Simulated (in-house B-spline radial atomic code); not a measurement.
Whole-atom quantities along the 21-electron series, configuration [Ar] 3d3. Breit and QED terms are first order and not part of the total energy; the density at the nucleus is averaged over the nuclear charge. Computed with a B-spline radial code for spherical atoms: Dirac-Hartree-Fock, average of the configuration, finite nuclei.

For ions that NIST doesn't list, the configuration is carried over from the isoelectronic series.

```tsv
ion	Z	E/Z² (Eh)	Σ<r²> (bohr²)	n(0)/Z³ (bohr⁻³)	Lamb diamagnetic shielding (ppm)	repulsion over attraction	Breit energy (eV)	vacuum polarisation (eV)	Dirac less non-relativistic energy (Eh)
Hs87+	108	-2.8349	0.17662	16.181	13836.4	0.032858	1540.24	-599.08	-5017.04
Mt88+	109	-2.8493	0.17216	17.053	14121.2	0.032372	1595.42	-639.17	-5259.24
Ds89+	110	-2.864	0.16784	18.034	14416	0.031888	1652.56	-682.43	-5512.84
Rg90+	111	-2.8792	0.16364	19.175	14722.2	0.031404	1711.82	-729.43	-5778.85
Cn91+	112	-2.8947	0.15957	20.343	15038.3	0.030924	1773.12	-779.6	-6056.53
Fl93+	114	-2.927	0.15175	22.964	15705.8	0.029971	1902.5	-891.73	-6651.08
Mc94+	115	-2.9439	0.14801	24.487	16059.6	0.029496	1970.89	-954.76	-6969.84
Lv95+	116	-2.9612	0.14437	26.048	16426	0.029025	2041.77	-1022.13	-7302.74
Ts96+	117	-2.9791	0.14083	27.787	16808	0.028554	2115.46	-1095.21	-7651.88
Og97+	118	-2.9975	0.13739	29.664	17205.8	0.028084	2192.04	-1174.12	-8017.6
```

(1) With what power of Z does the column «Σ<r²> (bohr²)» change over this range?

## Answers

(1) A fit of the logarithm of its size against log Z from Z = 108 to 118 has slope -2.84. Unscreened non-relativistic hydrogenic orbitals would give -2.

Timing: 20 timed runs behind this needed 0.03 to 0.81 s of wall time each (median 0.18 s), on one thread (processor not recorded).
